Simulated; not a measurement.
Species: Sc. Configuration: [Ar] 3d1 4s2 (the NIST ground configuration). Method: scalar-relativistic Kohn-Sham, r2SCAN, spin-polarised, spherical densities, finite nucleus; open shells are filled with parallel spins first; meta-GGA in the generalised Kohn-Sham scheme; Fermi nuclear charge, rms radius 3.5459 fm; computed with a radial shooting solver on a logarithmic mesh with Libxc functionals.

Radial electron density D(r) = 4 pi r^2 rho(r):

```
   r/bohr * D(r) (the largest magnitude, 26.4, reaches the edge; | marks zero)
 0.006203 |    *
 0.007107 |     *
 0.008142 |       *
 0.009329 |         *
  0.01069 |           *
  0.01224 |              *
  0.01403 |                 *
  0.01607 |                     *
  0.01841 |                         *
  0.02127 |                              *
  0.02436 |                                   *
  0.02791 |                                       *
  0.03198 |                                           *
  0.03664 |                                               *
  0.04198 |                                                  *
  0.04809 |                                                   *
   0.0551 |                                                   *
  0.06312 |                                                 *
  0.07232 |                                              *
  0.08285 |                                          *
  0.09492 |                                       *
   0.1088 |                                     *
   0.1246 |                                      *
   0.1427 |                                        *
   0.1635 |                                            *
   0.1874 |                                                 *
   0.2147 |                                                     *
   0.2459 |                                                      *
   0.2818 |                                                   *
   0.3228 |                                             *
   0.3698 |                                   *
   0.4237 |                          *
   0.4855 |                  *
   0.5562 |              *
   0.6372 |             *
     0.73 |               *
   0.8364 |                 *
   0.9582 |                  *
    1.098 |                *
    1.258 |             *
    1.441 |         *
    1.664 |      *
    1.907 |   *
    2.184 |  *
    2.503 | *
    2.867 | *
    3.285 | *
    3.763 |*
    4.312 |*
     4.94 |*
    5.659 *
    6.484 *
    7.428 *
    8.511 *
    9.751 *
    11.17 *
     12.8 *
```

D(r) has 3 maxima, at r = 0.0505, 0.240, 0.935 bohr, and minima at 0.115, 0.612 bohr, inside which lie 2.14, 10.39 electrons.

Time and hardware: the run behind this took 0.16 s of wall time on one thread (processor not recorded).
